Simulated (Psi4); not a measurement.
F2Zn (SMILES [F][Zn][F]), singlet, geometry from GFN2-xTB (such geometries of metal compounds can be far from the true shape). Base run: HF/STO-3G (Psi4).

Geometry (Å):
```xyz
3

Zn     0.1118     0.2196     0.2261
F     -0.3939     0.7009    -1.3106
F      0.0213    -1.4330     0.5571
```
Charge 0, spin multiplicity 1.
All else is at Psi4's defaults (density fitting).
Base energy -1953.34890 Eh.

Each row names what was changed in the base input (with any setting that the change needs).

```json
[
 {"change": "base", "ΔE vs base (kcal/mol)": "0.000", "<S^2>": "0.000", "SCF cycles": "31", "outcome": "converged"},
 {"change": "charge = 0; multiplicity = 5", "ΔE vs base (kcal/mol)": "-76.3", "<S^2>": "6.011", "SCF cycles": "13", "outcome": "converged"},
 {"change": "charge = -1; multiplicity = 2", "ΔE vs base (kcal/mol)": "(withheld)", "<S^2>": "(withheld)", "SCF cycles": "32", "outcome": "converged"},
 {"change": "charge = 1; multiplicity = 4", "ΔE vs base (kcal/mol)": "15.47", "<S^2>": "3.776", "SCF cycles": "16", "outcome": "converged"},
 {"change": "charge = 0; multiplicity = 3", "ΔE vs base (kcal/mol)": "(withheld)", "<S^2>": "(withheld)", "SCF cycles": "20", "outcome": "converged"},
 {"change": "charge = 1; multiplicity = 2", "ΔE vs base (kcal/mol)": "60.05", "<S^2>": "0.914", "SCF cycles": "30", "outcome": "converged"},
 {"change": "reference = unrestricted", "ΔE vs base (kcal/mol)": "0.000", "<S^2>": "0.000", "SCF cycles": "31", "outcome": "converged"},
 {"change": "charge = 0; multiplicity = 5; reference = restricted open-shell", "ΔE vs base (kcal/mol)": "-91.4", "<S^2>": "-", "SCF cycles": "18", "outcome": "converged"},
 {"change": "charge = 0; multiplicity = 3; reference = restricted open-shell", "ΔE vs base (kcal/mol)": "-", "<S^2>": "-", "SCF cycles": "-", "outcome": "not converged"},
 {"change": "charge = 2; multiplicity = 1", "ΔE vs base (kcal/mol)": "527.6", "<S^2>": "0.000", "SCF cycles": "13", "outcome": "converged"},
 {"change": "charge = 1; multiplicity = 4; reference = restricted open-shell", "ΔE vs base (kcal/mol)": "-", "<S^2>": "-", "SCF cycles": "-", "outcome": "not converged"},
 {"change": "charge = -1; multiplicity = 2; reference = restricted open-shell", "ΔE vs base (kcal/mol)": "-", "<S^2>": "-", "SCF cycles": "-", "outcome": "not converged"}
]
```

**Question.** Complete the blanks.

**Answer.** 
- charge = -1; multiplicity = 2, ΔE vs base (kcal/mol): 24.86
- charge = -1; multiplicity = 2, <S^2>: 1.753
- charge = 0; multiplicity = 3, ΔE vs base (kcal/mol): -70.9
- charge = 0; multiplicity = 3, <S^2>: 2.008

Open shells are given as the SCF converged; they aren't shown to be the lowest states, and a large step between rows can be another state. Open shells are unrestricted (UHF) unless the row says otherwise. The UHF quintet (-76.3 kcal/mol) is certainly a higher SCF solution: the lowest UHF solution cannot lie above the restricted open-shell one (-91.4 kcal/mol).

All states are at the same bent geometry, so the differences are vertical. The real ZnF2 molecule is linear with a closed-shell singlet ground state: the triplet and quintet lying below the singlet here is a failure of these minimal-basis HF runs, not a property of the molecule. The unrestricted singlet run stayed on the restricted solution, which isn't shown to be the lowest singlet at this level. Another spin state of an ion may lie lower. Anions depend strongly on diffuse functions, and one that lies above the neutral species isn't bound at this level. A row whose <S^2> is well above S(S+1) is a mixture of spin states.
